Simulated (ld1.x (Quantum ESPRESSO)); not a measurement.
Cutoff test, Ta (Z = 73), TM

ld1.x (Quantum ESPRESSO) 7.5 input, shortened:

```
&input
   title='Ta', zed=73., rel=2, dft='PZ', iswitch=3,
   config='[Xe] 4f14 5d3 5f-2 6s2 6p0', rel_dist='average'
 /
 &inputp
   pseudotype=2, tm=.true., lloc=0,
   nlcc=.false.
 /
4
6P  2  1   0.00   0.00  3.35  3.35  0.0
5D  3  2   3.00   0.00  2.55  2.55  0.0
5F  4  3  -2.00   0.05  3.30  3.30  0.0
6S  1  0   2.00   0.00  2.90  2.90  0.0
 &test
   configts(1)='5d3 6s2 6p0'
 /
```

Open shells are filled in proportion to 2j + 1 (rel_dist='average').

The pseudo-atom Hamiltonian at the reference potential is diagonalised in spherical Bessel functions j_l(qr) that vanish at 20 bohr, with q² up to the cutoff. All-electron valence levels (Ry): 6p1/2 -0.1342, 6p3/2 -0.1001, 5d3/2 -0.3050, 5d5/2 -0.2616, 6s -0.4132.

Task: How do the lowest levels (Ry) of each channel move with the cutoff, and are there ghosts?

Result:

| cutoff (Ry) | p1/2 #1 | p1/2 #2 | p3/2 #1 | d3/2 #1 | d5/2 #1 | f5/2 #1 | f7/2 #1 | s #1 | Σ f·Δε (mRy) |
| --- | --- | --- | --- | --- | --- | --- | --- | --- | --- |
| 8 | -0.1341 | 0.0449 | -0.1000 | -0.0378 | -0.0389 | 0.1085 | 0.1085 | -0.4096 | 728.9 |
| 10 | -0.1341 | 0.0449 | -0.1001 | -0.1009 | -0.0965 | 0.1085 | 0.1085 | -0.4109 | 547.0 |
| 12 | -0.1341 | 0.0449 | -0.1001 | -0.1746 | -0.1597 | 0.1085 | 0.1085 | -0.4122 | 342.1 |
| 15 | -0.1342 | 0.0448 | -0.1001 | -0.2357 | -0.2094 | 0.1085 | 0.1085 | -0.4129 | 177.9 |
| 18 | -0.1342 | 0.0448 | -0.1001 | -0.2857 | -0.2480 | 0.1085 | 0.1085 | -0.4131 | 48.2 |
| 21 | -0.1342 | 0.0448 | -0.1001 | -0.2985 | -0.2573 | 0.1085 | 0.1085 | -0.4131 | 15.9 |
| 25 | -0.1342 | 0.0448 | -0.1001 | -0.3033 | -0.2606 | 0.1085 | 0.1085 | -0.4132 | 4.1 |
| 30 | -0.1342 | 0.0448 | -0.1001 | -0.3049 | -0.2616 | 0.1085 | 0.1085 | -0.4132 | 0.4 |
| 35 | -0.1342 | 0.0448 | -0.1001 | -0.3050 | -0.2616 | 0.1085 | 0.1085 | -0.4132 | 0.2 |
| 40 | -0.1342 | 0.0448 | -0.1001 | -0.3050 | -0.2616 | 0.1085 | 0.1085 | -0.4132 | 0.1 |
| 400 | -0.1342 | 0.0448 | -0.1001 | -0.3050 | -0.2616 | 0.1085 | 0.1085 | -0.4132 | 0.0 |

Result: no extra level below or beside the all-electron valence levels (p1/2, p3/2, d3/2, d5/2, f5/2, f7/2, s tested); 10 mRy is reached at 25 Ry and 1 mRy at 30 Ry.

Run time: the calculation behind this took 1.8 s of wall time on one thread (processor not recorded).
